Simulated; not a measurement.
Input:

Input:
```yaml
crystal:
  periodic: [false, false, false]
  atoms:
    - {symbol: Li, position_ang: [0.00931627, 0.03145710, -0.78695956]}
    - {symbol: O, position_ang: [-0.02202992, 0.03673051, 0.77703671]}
basis:
  gaussian:
    orbitals: def2-TZVP
hamiltonian:
  xc: b3lyp
  dispersion: d3bj
magnetization: {spin_polarized: true, initial_magnetization: 1}
relax: {f_tol: 0.002, max_steps: 150}
```

Predict the final energy.

-82.72279 Eh (B3LYP-D3(BJ)/def2-TZVP). The basis has 45 functions.
